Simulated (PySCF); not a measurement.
PySCF input (TPSSh/def2-TZVPD):

```python
from pyscf import gto, scf, dft

mol = gto.M(
    atom='''
    N    -0.00000000   -0.00000000   -1.25788698
    C    -0.00000000   -0.00000000   -0.07148933
    O     0.00000000    0.00000000    1.15426811
    ''',
    basis='def2-tzvpd',
    charge=-1,
    spin=0,
    verbose=4,
)

mf = dft.RKS(mol, xc='tpssh').density_fit(auxbasis='def2-universal-jkfit')
mf.grids.level = 3
mf.conv_tol = 1e-9
mf.max_cycle = 100
mf.max_memory = 1500
mf.kernel()
if not mf.converged:
    mf = mf.newton()
    mf.kernel(mf.make_rdm1())
mf.analyze()
```

End of the output:

```
Extra cycle  E= -168.199227344846  delta_E= 2.84e-13  |g|= 5.44e-07  |ddm|= 7.39e-07
converged SCF energy = -168.199227344846
**** SCF Summaries ****
Total Energy =                        -168.199227344846122
Nuclear Repulsion Energy =              51.741094861886424
One-electron Energy =                 -337.219332632801468
Two-electron Energy =                  117.279010426068893
Two-electron Coulomb Energy =          138.399988329498399
DFT Exchange-Correlation Energy =      -21.120977903429502
HOMO-LUMO gap [eV] =                     4.569343218430139
**** MO energy ****
MO #1   energy= -18.8221956399556  occ= 2
MO #2   energy= -13.9713528584509  occ= 2
MO #3   energy= -9.93728972300015  occ= 2
MO #4   energy= -0.783435469678963 occ= 2
MO #5   energy= -0.605246076936513 occ= 2
MO #6   energy= -0.231252557761053 occ= 2
MO #7   energy= -0.159512700972474 occ= 2
MO #8   energy= -0.15951270097242  occ= 2
MO #9   energy= -0.104791761415374 occ= 2
MO #10  energy= -0.00718509084480603 occ= 2
MO #11  energy= -0.00718509084478234 occ= 2
MO #12  energy= 0.160735176615013  occ= 0
MO #13  energy= 0.214792230556166  occ= 0
MO #14  energy= 0.21713773160072   occ= 0
MO #15  energy= 0.217137731600751  occ= 0
MO #16  energy= 0.270870318031708  occ= 0
MO #17  energy= 0.318798491824077  occ= 0
MO #18  energy= 0.318798491824113  occ= 0
MO #19  energy= 0.319477873402698  occ= 0
MO #20  energy= 0.376033383364906  occ= 0
MO #21  energy= 0.37603338336492   occ= 0
MO #22  energy= 0.383947609177422  occ= 0
MO #23  energy= 0.383948173637365  occ= 0
MO #24  energy= 0.41927300521624   occ= 0
MO #25  energy= 0.511360370783353  occ= 0
MO #26  energy= 0.511360370783357  occ= 0
MO #27  energy= 0.511755809238064  occ= 0
MO #28  energy= 0.53471782670864   occ= 0
MO #29  energy= 0.58496386452364   occ= 0
MO #30  energy= 0.58496439217612   occ= 0
MO #31  energy= 0.632666436579452  occ= 0
MO #32  energy= 0.641084886901877  occ= 0
MO #33  energy= 0.641084886901882  occ= 0
MO #34  energy= 0.687716702518891  occ= 0
MO #35  energy= 0.712950824378303  occ= 0
MO #36  energy= 0.712951544753235  occ= 0
MO #37  energy= 0.713082812359597  occ= 0
MO #38  energy= 0.71308281235961   occ= 0
MO #39  energy= 0.840985793679504  occ= 0
MO #40  energy= 0.895618813867151  occ= 0
MO #41  energy= 0.912990790669536  occ= 0
MO #42  energy= 0.912990790669621  occ= 0
MO #43  energy= 1.02024953005758   occ= 0
MO #44  energy= 1.04534556041441   occ= 0
MO #45  energy= 1.06582628657168   occ= 0
MO #46  energy= 1.06582647874155   occ= 0
MO #47  energy= 1.08951760267751   occ= 0
MO #48  energy= 1.08951760267755   occ= 0
MO #49  energy= 1.23994476275885   occ= 0
MO #50  energy= 1.32919814812557   occ= 0
MO #51  energy= 1.36308065986883   occ= 0
MO #52  energy= 1.36308065986884   occ= 0
MO #53  energy= 1.59940198386406   occ= 0
MO #54  energy= 1.59940279668735   occ= 0
MO #55  energy= 1.8238617726118    occ= 0
MO #56  energy= 1.84202190445898   occ= 0
MO #57  energy= 1.84202190445902   occ= 0
MO #58  energy= 1.89745221254459   occ= 0
MO #59  energy= 1.89745221254459   occ= 0
MO #60  energy= 1.99906776450477   occ= 0
MO #61  energy= 1.99906860695606   occ= 0
MO #62  energy= 2.01274435053825   occ= 0
MO #63  energy= 2.17467210339113   occ= 0
MO #64  energy= 2.42941172533048   occ= 0
MO #65  energy= 2.43452882062343   occ= 0
MO #66  energy= 2.43452882062348   occ= 0
MO #67  energy= 2.65914504585248   occ= 0
MO #68  energy= 2.76119574613177   occ= 0
MO #69  energy= 2.80584311942965   occ= 0
MO #70  energy= 2.8058431194297    occ= 0
MO #71  energy= 2.88979310714327   occ= 0
MO #72  energy= 2.88979310714328   occ= 0
MO #73  energy= 3.12595077146197   occ= 0
MO #74  energy= 3.12595258830576   occ= 0
MO #75  energy= 3.15834233701917   occ= 0
MO #76  energy= 3.15834233701918   occ= 0
MO #77  energy= 3.28897526675094   occ= 0
MO #78  energy= 3.28897574452546   occ= 0
MO #79  energy= 3.39467923359698   occ= 0
MO #80  energy= 3.394679233597     occ= 0
MO #81  energy= 3.47774444186774   occ= 0
MO #82  energy= 3.66334807863719   occ= 0
MO #83  energy= 3.80733009234437   occ= 0
MO #84  energy= 3.91190908223861   occ= 0
MO #85  energy= 3.91190908223865   occ= 0
MO #86  energy= 4.261061362763     occ= 0
MO #87  energy= 4.26106136276301   occ= 0
MO #88  energy= 4.71599856279922   occ= 0
MO #89  energy= 4.7160010457971    occ= 0
MO #90  energy= 4.78996055703589   occ= 0
MO #91  energy= 4.98769168560673   occ= 0
MO #92  energy= 4.98770694798678   occ= 0
MO #93  energy= 5.09105456486439   occ= 0
MO #94  energy= 5.32037717224882   occ= 0
MO #95  energy= 5.32037717224883   occ= 0
MO #96  energy= 5.42733716199084   occ= 0
MO #97  energy= 5.42733716199088   occ= 0
MO #98  energy= 5.73507615946587   occ= 0
MO #99  energy= 5.7350761594659    occ= 0
MO #100 energy= 5.76932184629383   occ= 0
MO #101 energy= 5.87275423273663   occ= 0
MO #102 energy= 5.872757649083     occ= 0
MO #103 energy= 6.05437048601023   occ= 0
MO #104 energy= 6.6958714109228    occ= 0
MO #105 energy= 6.69594334596475   occ= 0
MO #106 energy= 6.80321801510105   occ= 0
MO #107 energy= 6.80321801510111   occ= 0
MO #108 energy= 7.1728583223763    occ= 0
MO #109 energy= 7.17285832237636   occ= 0
MO #110 energy= 7.36853824736378   occ= 0
MO #111 energy= 7.61659996403723   occ= 0
MO #112 energy= 24.0450252426062   occ= 0
MO #113 energy= 32.670744458462    occ= 0
MO #114 energy= 44.525911562968    occ= 0
 ** Mulliken pop on meta-lowdin orthogonal AOs  **
 ** Mulliken pop  **
pop of  0 N 1s            1.99994
pop of  0 N 2s            1.57633
pop of  0 N 3s            0.02192
pop of  0 N 4s            0.00178
pop of  0 N 5s            0.00087
pop of  0 N 6s            0.00021
pop of  0 N 2px           1.29751
pop of  0 N 2py           1.29751
pop of  0 N 2pz           1.40686
pop of  0 N 3px           0.00578
pop of  0 N 3py           0.00578
pop of  0 N 3pz           0.00356
pop of  0 N 4px           0.00033
pop of  0 N 4py           0.00033
pop of  0 N 4pz           0.00268
pop of  0 N 3dxy          0.00000
pop of  0 N 3dyz          0.00236
pop of  0 N 3dz^2         0.00849
pop of  0 N 3dxz          0.00236
pop of  0 N 3dx2-y2       0.00000
pop of  0 N 4dxy          0.00000
pop of  0 N 4dyz          0.00035
pop of  0 N 4dz^2         0.00057
pop of  0 N 4dxz          0.00035
pop of  0 N 4dx2-y2       0.00000
pop of  0 N 5dxy          0.00000
pop of  0 N 5dyz          0.00150
pop of  0 N 5dz^2         0.00055
pop of  0 N 5dxz          0.00150
pop of  0 N 5dx2-y2       0.00000
pop of  0 N 4f-3          0.00000
pop of  0 N 4f-2          0.00000
pop of  0 N 4f-1          0.00023
pop of  0 N 4f+0          0.00090
pop of  0 N 4f+1          0.00023
pop of  0 N 4f+2          0.00000
pop of  0 N 4f+3          0.00000
pop of  1 C 1s            1.99993
pop of  1 C 2s            0.84292
pop of  1 C 3s            0.01325
pop of  1 C 4s            0.00140
pop of  1 C 5s            0.00051
pop of  1 C 6s            0.00010
pop of  1 C 2px           0.95179
pop of  1 C 2py           0.95179
pop of  1 C 2pz           0.90531
pop of  1 C 3px           0.00154
pop of  1 C 3py           0.00154
pop of  1 C 3pz           0.02271
pop of  1 C 4px           0.00048
pop of  1 C 4py           0.00048
pop of  1 C 4pz           0.00136
pop of  1 C 3dxy          0.00000
pop of  1 C 3dyz          0.01063
pop of  1 C 3dz^2         0.00209
pop of  1 C 3dxz          0.01063
pop of  1 C 3dx2-y2       0.00000
pop of  1 C 4dxy          0.00000
pop of  1 C 4dyz          0.00123
pop of  1 C 4dz^2         0.00029
pop of  1 C 4dxz          0.00123
pop of  1 C 4dx2-y2       0.00000
pop of  1 C 5dxy          0.00000
pop of  1 C 5dyz          0.00494
pop of  1 C 5dz^2         0.00175
pop of  1 C 5dxz          0.00494
pop of  1 C 5dx2-y2       0.00000
pop of  1 C 4f-3          0.00000
pop of  1 C 4f-2          0.00000
pop of  1 C 4f-1          0.00109
pop of  1 C 4f+0          0.00422
pop of  1 C 4f+1          0.00109
pop of  1 C 4f+2          0.00000
pop of  1 C 4f+3          0.00000
pop of  2 O 1s            1.99996
pop of  2 O 2s            1.69235
pop of  2 O 3s            0.01202
pop of  2 O 4s            0.00100
pop of  2 O 5s            0.00066
pop of  2 O 6s            0.00047
pop of  2 O 2px           1.71128
pop of  2 O 2py           1.71128
pop of  2 O 2pz           1.45549
pop of  2 O 3px           0.00345
pop of  2 O 3py           0.00345
pop of  2 O 3pz           0.00232
pop of  2 O 4px           0.00086
pop of  2 O 4py           0.00086
pop of  2 O 4pz           0.00252
pop of  2 O 5px           0.00057
pop of  2 O 5py           0.00057
pop of  2 O 5pz           0.00135
pop of  2 O 3dxy          0.00000
pop of  2 O 3dyz          0.00189
pop of  2 O 3dz^2         0.00887
pop of  2 O 3dxz          0.00189
pop of  2 O 3dx2-y2       0.00000
pop of  2 O 4dxy          0.00000
pop of  2 O 4dyz          0.00014
pop of  2 O 4dz^2         0.00144
pop of  2 O 4dxz          0.00014
pop of  2 O 4dx2-y2       0.00000
pop of  2 O 5dxy          0.00000
pop of  2 O 5dyz          0.00184
pop of  2 O 5dz^2         0.00034
pop of  2 O 5dxz          0.00184
pop of  2 O 5dx2-y2       0.00000
pop of  2 O 4f-3          0.00000
pop of  2 O 4f-2          0.00000
pop of  2 O 4f-1          0.00021
pop of  2 O 4f+0          0.00072
pop of  2 O 4f+1          0.00021
pop of  2 O 4f+2          0.00000
pop of  2 O 4f+3          0.00000
 ** Mulliken atomic charges  **
charge of    0N =     -0.64078
charge of    1C =      0.26077
charge of    2O =     -0.61999

WARN: System has nonzero charge -1; the dipole moment is origin-dependent.
Location of origin: [0. 0. 0.]

Dipole moment(X, Y, Z, Debye):  0.00000, -0.00000,  1.61558
```

It need not be the lowest isomer of its formula. Whether it binds its extra electron was not tested at this geometry.
